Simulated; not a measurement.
The same path of C3H9Al + H4Si (18 atoms, charge 0, multiplicity 1) was run twice with different band settings. Lost on the way: Al1–H2, Si14–H18. Made: Al1–Si14, H2–H18.

All numbers below come from an electronic-structure code, RKS LDA/6-31G*.

Relaxed end points:

```xyz
18
Properties=species:S:1:pos:R:3
Al 0.089 -0.367 0.145
H -0.012 -1.143 1.558
C 1.817 -0.188 -0.755
H 2.129 -1.159 -1.190
H 1.781 0.538 -1.589
H 2.629 0.117 -0.067
C -1.564 0.010 -0.865
H -2.149 -0.936 -0.861
H -2.224 0.726 -0.328
C -1.325 0.470 -2.295
H -2.264 0.634 -2.861
H -0.760 1.425 -2.333
H -0.725 -0.264 -2.867
Si -0.183 2.563 0.782
H 0.738 3.564 1.409
H -0.006 2.538 -0.704
H -1.607 2.819 1.162
H 0.204 1.221 1.388
```

```xyz
18
Properties=species:S:1:pos:R:3
Al 0.082 0.720 -0.305
H -0.099 -0.561 1.461
C 1.806 -0.077 -0.774
H 1.733 -1.166 -0.956
H 2.193 0.378 -1.707
H 2.580 0.090 -0.002
C -1.576 -0.043 -1.033
H -1.637 -1.119 -0.767
H -2.472 0.433 -0.588
C -1.596 0.108 -2.552
H -2.489 -0.356 -3.015
H -1.597 1.171 -2.863
H -0.712 -0.363 -3.027
Si 0.088 2.899 0.824
H 0.950 2.919 2.066
H 0.641 3.994 -0.054
H -1.270 3.378 1.272
H -0.057 0.163 1.751
```

Common settings: movable images 7; climbing image yes; spring 5.0 eV/Å²; optimiser quadratic models (default); force threshold 0.03 eV/Å; iteration limit 60; end points relaxed.

| run | start path |
| --- | --- |
| 1 | through a guess of the saddle point |
| 2 | straight line |

(1) What does each run give, and how far can it be trusted?

## Answers

(1) Run 1: converged after 22 iterations, highest image 0.751 eV above the first end. A structure lower than the last end lies on the path between it and the top, so the climb from that side starts below the end, which may itself be a saddle point or a shallow side well. A vibrational analysis at the climbing image gives one clearly imaginary mode, 862i cm⁻¹: a first-order saddle point.
Run 2: converged after 19 iterations, highest image 0.751 eV above the first end. A structure lower than the last end lies on the path between it and the top, so the climb from that side starts below the end, which may itself be a saddle point or a shallow side well. Another band between the same ends (7 images) ends at a top of the same energy, where a vibrational analysis finds 1 clearly imaginary mode.
The orbitals stay closed-shell, which can raise the energy where a bond breaks towards radicals; this wasn't checked here.

Wall-clock times: LDA/6-31G* relaxation (2 runs, 18 atoms), 41 to 82 s each; LDA/6-31G* vibrational analysis, 5.3 min; LDA/6-31G* path search (2 runs, 18 atoms), 8.5 to 9.6 min each. They ran on 2 threads of Intel Xeon at 2.5 GHz (Skylake/Cascade Lake). Launch command: `dft run input.yaml --threads 2 --pin off --max-ram 3072MiB --backend cpu --events-out ev --progress --plain --runs-dir out`. The times give a sense of scale, and aren't a controlled comparison. The hosts were shared, and the program was a development build.
